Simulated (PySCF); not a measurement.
Dipole moment and polarisability of `CCC[SiH2]SC`

Compound: C₄H₁₂SSi.
Numbering: `[CH3:1][CH2:2][CH2:3][SiH2:4][S:5][CH3:6]` (hydrogens: H7, H8, H9 on C1; H10, H11 on C2; H12, H13 on C3; H14, H15 on Si4; H16, H17, H18 on C6)

Geometry (PBE0-D3(BJ)/def2-SVP, Å), atoms numbered from 1 in this order:
```xyz
18
C4H12SSi angstrom
C     -3.4884   -0.1645   -0.4270
C     -2.1833    0.2527    0.2347
C     -0.9475   -0.3396   -0.4439
Si     0.6737    0.1675    0.3595
S      2.2653   -0.7742   -0.7270
C      3.6979   -0.1194    0.1883
H     -4.3594    0.2745    0.0835
H     -3.5202    0.1571   -1.4803
H     -3.6086   -1.2596   -0.4133
H     -2.1993   -0.0466    1.2974
H     -2.1104    1.3544    0.2379
H     -0.9089   -0.0384   -1.5057
H     -0.9986   -1.4427   -0.4423
H      0.7148   -0.2508    1.7986
H      0.8464    1.6564    0.3303
H      3.6822   -0.4381    1.2403
H      3.7410    0.9779    0.1340
H      4.5965   -0.5308   -0.2906
```

Level: PBE0/def2-SVPD (PySCF), static field, nuclei fixed, core orbitals frozen in the response. The polarisability tensor in these axes (au):

```
x   129.95  -2.12   0.93
y    -2.12  85.75   4.71
z     0.93   4.71  88.11
```

Question: Diagonalise the tensor; give its mean and Δα, where Δα² is half the sum of the squared differences of the eigenvalues.

Answer: Principal values 81.97, 91.78 and 130.07 au; mean 101.27 au = 15.01 Å³ = 16.70 × 10⁻⁴⁰ C²·m²/J; Δα = 44.02 au (43 % of the mean).

Question: What is the dipole moment, and where does it point?

Answer: (-0.25, 0.63, 0.74) D, 1.01 D in size, pointing from the negative to the positive side. Measured along this direction, the outermost atoms are H18 and S5 at the negative end and H11 and H10 at the positive end.

Question: Find the Langevin capture rate constant for NO+ (29.998 u) meeting this molecule (120.043 u), k = 2.342 × 10⁻⁹ cm³/s × √(α in Å³ / reduced mass in u).

Answer: The reduced mass is 24.00 u, so k = 1.85 × 10⁻⁹ cm³/s. The formula leaves out the permanent dipole, which adds to the capture rate.

Question: In TDDFT the mean static polarisability is Σ f/ω² over all singlet excitations (ω in hartree). How much of it do the 10 lowest give? Their energies (eV) and oscillator strengths: 5.43, 0.0025; 6.07, 0.0166; 6.43, 0.0032; 6.80, 0.0051; 7.04, 0.0052; 7.18, 0.0371; 7.29, 0.0361; 7.43, 0.0093; 7.59, 0.0339; 7.67, 0.0002.

Answer: They add up to 2.21 au, 2.2 % of the 101.27 au; the largest single term is 0.53 au, from the state at 7.18 eV. Terms in order: 0.06, 0.33, 0.06, 0.08, 0.08, 0.53, 0.50, 0.12, 0.43, 0.00 au. Higher excitations give the rest. The strengths listed sum to 0.149.

Question: Orientational against electronic polarisability at 273 K (dilute gas, rigid molecules)?

Answer: In Gaussian units μ²/3kT = 8.94 Å³ against 15.01 Å³, a ratio of 0.60; the Debye molar polarisation (4π/3)N_A(α + μ²/3kT) is 60.4 cm³/mol, leaving out the vibrational part.

Question: Rayleigh depolarisation ratio (linearly polarised light, static tensor)?

Answer: ρ = 3Δα²/(45ᾱ² + 4Δα²) = 5813.9/(461495 + 7751.8) = 0.0124.

Question: Give the principal axes and the span of the nuclei along them.

Answer: Largest value along (1.00, -0.05, 0.02), where the nuclei span 8.98 Å; middle along (0.01, 0.61, 0.79), 2.54 Å; least along (0.05, 0.79, -0.61), 2.41 Å. 

The structure is a single PBE0-D3(BJ)/def2-SVP conformer in the gas phase; no vibrational or solvent corrections.

These values come from a run that also computed excited states and ΔSCF ions. Hardware: one thread, x86-64 server, shared host. Cost: 1.7 min.
